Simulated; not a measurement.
Tc XXVI, configuration [Ar]. Method: scalar-relativistic Kohn-Sham, r2SCAN, spin-polarised, spherical densities, finite nucleus; meta-GGA in the generalised Kohn-Sham scheme; Fermi nuclear charge, rms radius 4.4112 fm; computed with a radial shooting solver on a logarithmic mesh with Libxc functionals.

Unscreened Slater integrals over Kohn-Sham orbitals (cm^-1). They are taken over the spin-up orbitals. Empty in this configuration: 3d.

\begin{tabular}{lr}
integral & value \\ \hline
F0(3p,3p) & 538770 \\
F2(3p,3p) & 272290 \\
F0(3p,3s) & 531520 \\
G1(3p,3s) & 346850 \\
F0(3p,2p) & 714890 \\
F2(3p,2p) & 175440 \\
G0(3p,2p) & 69668 \\
G2(3p,2p) & 76075 \\
F0(3p,2s) & 694650 \\
G1(3p,2s) & 54997 \\
F0(3p,3d) & 562980 \\
F2(3p,3d) & 272720 \\
G1(3p,3d) & 295660 \\
G3(3p,3d) & 196650 \\
F0(3s,3s) & 525760 \\
F0(3s,2p) & 690030 \\
G1(3s,2p) & 68701 \\
F0(3s,2s) & 675910 \\
G0(3s,2s) & 54946 \\
F0(3s,3d) & 555030 \\
G2(3s,3d) & 222820 \\
F0(2p,2p) & 1549800 \\
F2(2p,2p) & 736040 \\
F0(2p,2s) & 1421300 \\
G1(2p,2s) & 808960 \\
F0(2p,3d) & 769450 \\
F2(2p,3d) & 223920 \\
G1(2p,3d) & 204320 \\
G3(2p,3d) & 117590 \\
F0(2s,2s) & 1339700 \\
F0(2s,3d) & 760440 \\
G2(2s,3d) & 190640 \\
F0(3d,3d) & 603880 \\
F2(3d,3d) & 310570 \\
F4(3d,3d) & 200520 \\
\end{tabular}

Run time: the run behind this took 0.11 s (wall time) on one thread (processor not recorded).
